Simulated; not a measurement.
Reaction (isomerisation): `CC1[SiH2]S1` → `CC([SiH3])=S`

Isolated molecules relaxed with PBE0-D4/def2-TZVP; ΔE leaves out vibrations. CBS: MP2 limit from def2 TZ/QZ plus the TZ coupled-cluster correction, frozen cores. Functionals use def2-TZVPP.

(1) Is it downhill or uphill in electronic energy at CCSD(T)/CBS, and by how much? (Estimate.)

(2) What do these levels give: PBE-D4, CAM-B3LYP, HF/def2-SVP, CCSD/def2-SVP, SCS-MP2/def2-TZVPP, CCSD(T)/def2-TZVPP? (An estimate is asked.)

Largest T1 diagnostic among the species: 0.016.

Results:

(1) The calculation gave: Uphill: ΔE = +0.80 eV.

(2) The calculation gave: PBE-D4 0.86, CAM-B3LYP 0.74, HF/def2-SVP 0.59, CCSD/def2-SVP 0.61, SCS-MP2/def2-TZVPP 0.77, CCSD(T)/def2-TZVPP 0.74 eV.

From PBE to PBE0 (25 % exact exchange), in def2-TZVPP and without D4, ΔE moves by +0.09 eV. At CCSD(T), def2-SVP lies −0.22 eV from the extrapolated value and def2-TZVPP −0.05 eV. Leaving LDA and LC-ωPBE aside and taking each functional with its dispersion term where it has one, the values, not all of them listed here, spread over 0.37 eV, from BLYP-D4 to PBE-QIDH. LDA lies +0.13 eV from PBE without D4.

Wall times of runs on species here (10 atoms): BLYP-D4/def2-TZVPP single point (2 runs), 3.1 to 3.2 s each; PBE0-D4/def2-TZVP vibrational analysis (2 runs), 3.2 to 3.8 min each. They ran on 2 threads of Arm Neoverse V1 or Intel Xeon Platinum 8259CL. The hosts were shared, so the times are rough. The program was a development build.
